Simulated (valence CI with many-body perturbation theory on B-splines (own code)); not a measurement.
Valence orbitals of Fm XCVI

Method: relativistic CI+MBPT: three valence electrons over a frozen Dirac-Fock core [He], radial functions for each j: 11 s, 11 p, 9 d, 7 f, 5 g, 2 h, 1 i, with the one-electron correlation potential Σ1, the two-electron term Σ2, the three-electron term Σ3, Breit, model QED; selected CI, second order for the rest (own B-spline code, finite nucleus).

The last digits are not significant, and no measured levels were compared; by estimate large intervals hold to a few tenths of a per cent, small ones and those within an open d or f shell to about a per cent.

These are the spectroscopic orbitals of the CI (the correlating ones are not listed), shaped by the core and the other valence electrons. h is the expectation value of the core's Dirac-Fock operator, without the valence repulsion; Σ1 is computed up to l = 3 at one energy for each symmetry, that of its lowest orbital but kept below the first core excitation, so for empty shells it is not the orbital's own correlation shift; Breit and QED include the response of the core.

| Orbital | h (hartree) | Σ1 (cm⁻¹) | Breit (cm⁻¹) | QED (cm⁻¹) | ⟨r⟩ (bohr) |
| --- | --- | --- | --- | --- | --- |
| 2s1/2 | -1491.8 | -2143 | 379713 | 535847 | 0.04800 |
| 3s1/2 | -632.25 | -582 | 102323 | 152577 | 0.1157 |
| 4s1/2 | -343.73 | -232 | 39321 | 61446 | 0.2150 |
| 5s1/2 | -214.9 | -115 | 19311 | 30463 | 0.3454 |
| 2p1/2 | -1479.9 | -7632 | 783020 | 90709 | 0.03812 |
| 3p1/2 | -629.13 | -1869 | 198265 | 19498 | 0.1063 |
| 4p1/2 | -342.5 | -727 | 73897 | 7486 | 0.2059 |
| 5p1/2 | -214.29 | -356 | 35996 | 3648 | 0.3367 |
| 2p3/2 | -1244 | -2519 | 174697 | 96496 | 0.04866 |
| 3p3/2 | -558.73 | -639 | 52033 | 25848 | 0.1217 |
| 4p3/2 | -313.27 | -255 | 30830 | 10502 | 0.2265 |
| 5p3/2 | -199.56 | -127 | 15603 | 5268 | 0.3625 |
| 3d3/2 | -557.87 | -274 | 6307 | 1311 | 0.1016 |
| 4d3/2 | -312.91 | -124 | 3532 | 1114 | 0.2066 |
| 5d3/2 | -199.37 | -65.2 | 1609 | 681 | 0.3429 |
| 3d5/2 | -541.23 | -193 | 1848 | 7814 | 0.1063 |
| 4d5/2 | -305.81 | -85.8 | 1050 | 3777 | 0.2125 |
| 5d5/2 | -195.73 | -44.9 | 497 | 2032 | 0.3500 |
| 4f5/2 | -305.76 | -18.9 | 36.1 | -798 | 0.1817 |
| 5f5/2 | -195.71 | -11.0 | 30.2 | -369 | 0.3194 |
| 4f7/2 | -302.44 | -16.4 | 11.1 | 824 | 0.1848 |
| 5f7/2 | -194 | -9.4 | 9.3 | 461 | 0.3230 |
| 5g7/2 | -193.99 |  | 0.1 | -276 | 0.2815 |
| 5g9/2 | -192.99 |  | 0.0 | 220 | 0.2839 |

Among the shells of the start configuration 2s2 2p1, Σ1 is largest in size for 2p1/2, where it is 0.0023 % of h.

Lowest root of each symmetry, sizes in configuration state functions:

| J | Parity | Roots | Reference | Variational | Second order | Change by selected CI (cm⁻¹) | Change by second order (cm⁻¹) |
| --- | --- | --- | --- | --- | --- | --- | --- |
| 1/2 | even | 20 | 50 | 11651 | 3676 | -32406 | 0 |
| 3/2 | even | 22 | 70 | 17892 | 12529 | -17327 | 0 |
| 5/2 | even | 17 | 66 | 20647 | 19191 | -19688 | -1 |
| 7/2 | even | 6 | 41 | 14577 | 15220 | -8048 | -4 |
| 9/2 | even | 2 | 23 | 8737 | 8385 | -11669 | -2 |
| 1/2 | odd | 20 | 48 | 11622 | 6535 | -28723 | 0 |
| 3/2 | odd | 25 | 72 | 19451 | 11006 | -20888 | 0 |
| 5/2 | odd | 16 | 62 | 20004 | 15927 | -20233 | -1 |
| 7/2 | odd | 8 | 43 | 14401 | 15426 | -14339 | -2 |
| 9/2 | odd | 2 | 20 | 6362 | 11116 | -8170 | -4 |

The calculation behind this needed 2.3 min of wall time on one thread of Arm Neoverse V1. The host was shared with other jobs, which can slow a run.
